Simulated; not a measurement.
Relaxation of CH₈Al₂ClNSi (14 atoms, charge 0, multiplicity 1), to a largest force component of 0.02 eV/Å in at most 40 steps.

Computed with RKS revPBE-D4/STO-3G.

```xyz
14
Properties=species:S:1:pos:R:3
C -0.510 1.147 1.770
Al 0.893 1.054 0.402
N 0.754 -0.228 -1.023
Si 0.779 -1.841 -0.257
Al -0.865 0.050 -1.948
Cl -1.391 2.113 -2.605
H -0.118 0.983 2.769
H -0.947 2.232 1.732
H -1.349 0.472 1.565
H 2.180 2.004 0.541
H 0.578 -2.877 -1.280
H -0.437 -1.935 0.663
H 1.885 -2.074 0.498
H -1.465 -1.131 -2.798
```

Question: Where does it end, and by what steps?

Answer: The run converged. The force dipped under the threshold on the way, but the program's further checks kept it going. Limits of this set-up: minimal basis. After 23 steps the energy has fallen by 1.788 eV; Cl6 moved furthest, 1.11 Å. Joined: Al2–Cl6 (3.92 → 2.40 Å).

| step | energy less start (eV) | largest force component (eV/Å) | accepted |
| --- | --- | --- | --- |
| 0 | 0.0000 | 4.413 | yes |
| 1 | -0.9310 | 1.416 | yes |
| 2 | -1.1135 | 0.492 | yes |
| 3 | -1.2361 | 0.818 | yes |
| 4 | -1.3777 | 0.721 | yes |
| 5 | -1.5648 | 0.555 | yes |
| 6 | -1.7213 | 0.323 | yes |
| 7 | -1.7357 | 0.630 | yes |
| 8 | -1.7717 | 0.190 | yes |
| 9 | -1.7650 | 0.274 | no |
| 10 | -1.7765 | 0.351 | yes |
| 11 | -1.7834 | 0.105 | yes |
| 12 | -1.7823 | 0.276 | no |
| 13 | -1.7841 | 0.075 | yes |
| 14 | -1.7859 | 0.032 | yes |
| 15 | -1.7867 | 0.013 | yes |
| 16 | -1.7870 | 0.025 | yes |
| 17 | -1.7872 | 0.038 | yes |
| 18 | -1.7874 | 0.040 | yes |
| 19 | -1.7875 | 0.031 | yes |
| 20 | -1.7876 | 0.025 | yes |
| 21 | -1.7877 | 0.022 | yes |
| 22 | -1.7878 | 0.011 | yes |
| 23 | -1.7878 | 0.009 | yes |

```xyz
14
Properties=species:S:1:pos:R:3
C -0.673 1.395 1.696
Al 0.464 1.147 0.163
N 0.244 -0.467 -0.715
Si 0.792 -2.041 -0.155
Al -0.677 -0.092 -2.113
Cl -0.785 2.060 -1.676
H -0.269 0.880 2.588
H -0.783 2.459 1.974
H -1.694 0.999 1.543
H 1.825 1.792 0.042
H 0.485 -3.070 -1.146
H 0.145 -2.416 1.103
H 2.235 -2.043 0.081
H -1.323 -0.634 -3.357
```

Whether the end is a true minimum wasn't checked by a vibrational analysis.

The run took 83 s on 1 thread of Arm Neoverse V2, with other jobs on the host, peak memory 0.16 GiB.
